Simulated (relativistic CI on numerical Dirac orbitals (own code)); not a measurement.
Electric-dipole lines of Cm XLIV

These numbers are calculated, not measured: Dirac-Coulomb-Breit CI, orbitals from a KLI potential per configuration, model QED (radiative potential, 1s self-energy scaled to tabulated hydrogen-like ionisation energies), unscaled Slater integrals (own radial code, finite nucleus).

CI space (outside the closed core [Ar] 3d10): 4s²4p⁶4d¹⁰4f⁷, 4s²4p⁶4d⁹4f⁸, 4s²4p⁶4d¹⁰4f⁶5s, 4s²4p⁵4d¹⁰4f⁸, 4s²4p⁶4d¹⁰4f⁶5p, 4s²4p⁶4d¹⁰4f⁵5s², 4s4p⁶4d¹⁰4f⁸, 4s²4p⁶4d¹⁰4f⁶6s, 4p⁶4d¹⁰4f⁹, 4p⁶4d¹⁰4f⁷5s². Levels of other configurations are missing.

| λ vac (nm) | Lower | Upper | A (s⁻¹) | E lower (Ry) | E upper (Ry) |
| --- | --- | --- | --- | --- | --- |
| 3.3798 | 4s²4p⁶4d¹⁰4f⁷ ⁸S°7/2 [2] | 4s²4p⁶4d⁹4f⁸ ⁴F9/2 [399] | 9.40e+10 | 0.7712 | 27.7335 |
| 3.4087 | 4s²4p⁶4d¹⁰4f⁷ ⁸S°7/2 [2] | 4s²4p⁶4d⁹4f⁸ ⁴F9/2 [378] | 1.91e+10 | 0.7712 | 27.5050 |
| 3.4162 | 4s²4p⁶4d¹⁰4f⁷ ⁸S°7/2 [2] | 4s²4p⁶4d⁹4f⁸ ⁴F7/2 [372] | 1.14e+10 | 0.7712 | 27.4464 |
| 3.4252 | 4s²4p⁶4d¹⁰4f⁷ ⁸S°7/2 [2] | 4s²4p⁶4d⁹4f⁸ ⁶F9/2 [367] | 1.36e+10 | 0.7712 | 27.3763 |
| 3.4393 | 4s²4p⁶4d¹⁰4f⁷ ⁸S°7/2 [2] | 4s²4p⁶4d⁹4f⁸ ⁴H9/2 [361] | 5.55e+10 | 0.7712 | 27.2668 |
| 3.4433 | 4s²4p⁶4d¹⁰4f⁷ ⁴H°9/2 [4] | 4s²4p⁶4d⁹4f⁸ ⁴F9/2 [399] | 2.06e+10 | 1.2688 | 27.7335 |
| 3.4578 | 4s²4p⁶4d¹⁰4f⁷ ⁴H°9/2 [4] | 4s²4p⁶4d⁹4f⁸ ⁶G11/2 [389] | 3.42e+10 | 1.2688 | 27.6225 |
| 3.4641 | 4s²4p⁶4d¹⁰4f⁷ ⁶P°7/2 [1] | 4s²4p⁶4d⁹4f⁸ ⁴F9/2 [335] | 9.26e+10 | 0.0000 | 26.3060 |
| 3.4671 | 4s²4p⁶4d¹⁰4f⁷ ⁴H°9/2 [4] | 4s²4p⁶4d⁹4f⁸ ⁴H11/2 [383] | 4.79e+10 | 1.2688 | 27.5517 |
| 3.4693 | 4s²4p⁶4d¹⁰4f⁷ ⁸S°7/2 [2] | 4s²4p⁶4d⁹4f⁸ ⁴G9/2 [351] | 4.11e+10 | 0.7712 | 27.0376 |
| 3.4706 | 4s²4p⁶4d¹⁰4f⁷ ⁴H°7/2 [6] | 4s²4p⁶4d⁹4f⁸ ⁴F9/2 [399] | 2.07e+10 | 1.4769 | 27.7335 |
| 3.4717 | 4s²4p⁶4d¹⁰4f⁷ ⁴K°17/2 [5] | 4s²4p⁶4d⁹4f⁸ ⁴L19/2 [390] | 2.28e+10 | 1.3868 | 27.6353 |
| 3.4825 | 4s²4p⁶4d¹⁰4f⁷ ⁴D°5/2 [3] | 4s²4p⁶4d⁹4f⁸ ⁶F7/2 [369] | 2.61e+10 | 1.2479 | 27.4148 |
| 3.4937 | 4s²4p⁶4d¹⁰4f⁷ ⁴K°17/2 [5] | 4s²4p⁶4d⁹4f⁸ ⁴L19/2 [376] | 1.98e+10 | 1.3868 | 27.4700 |
| 3.4968 | 4s²4p⁶4d¹⁰4f⁷ ⁴H°13/2 [9] | 4s²4p⁶4d⁹4f⁸ ⁴I15/2 [392] | 2.93e+10 | 1.5912 | 27.6514 |
| 3.4995 | 4s²4p⁶4d¹⁰4f⁷ ⁴H°9/2 [4] | 4s²4p⁶4d⁹4f⁸ ⁶F11/2 [364] | 3.36e+10 | 1.2688 | 27.3087 |
| 3.5179 | 4s²4p⁶4d¹⁰4f⁷ ⁶I°15/2 [11] | 4s²4p⁶4d⁹4f⁸ ⁴I15/2 [392] | 1.19e+10 | 1.7479 | 27.6514 |
| 3.5327 | 4s²4p⁶4d¹⁰4f⁷ ⁶G°11/2 [14] | 4s²4p⁶4d⁹4f⁸ ⁶G13/2 [398] | 1.62e+10 | 1.9369 | 27.7319 |
| 3.5465 | 4s²4p⁶4d¹⁰4f⁷ ⁶I°15/2 [11] | 4s²4p⁶4d⁹4f⁸ ⁴K17/2 [371] | 9.52e+09 | 1.7479 | 27.4425 |
| 3.5648 | 4s²4p⁶4d¹⁰4f⁷ ⁴K°17/2 [5] | 4s²4p⁶4d⁹4f⁸ ⁶K19/2 [347] | 8.52e+09 | 1.3868 | 26.9493 |

Terms are leading LS components. Brackets give the number of a level in order of energy, since labels repeat. The list gives strong lines, with weight on those to low levels, without lines whose two gauges differ by over a factor of 2.5, among the lowest 400 of 8893 levels, so that lines to higher ones, which can be the strongest, are missing. Levels whose partners in the same complex of configurations lie outside the list can be far off, and so can their lines. Rates are taken at the computed energies, electric ones in the length gauge.

At this charge energies of transitions that change n are usually good to better than 1 %, and those within a shell (Δn = 0) to a few per cent.

LS names give the leading component of a level, which can be under half, so a name can repeat, a term be missing and a line seem to break the LS rules.

The calculation behind this took 16 s of wall time on one thread (processor not recorded).
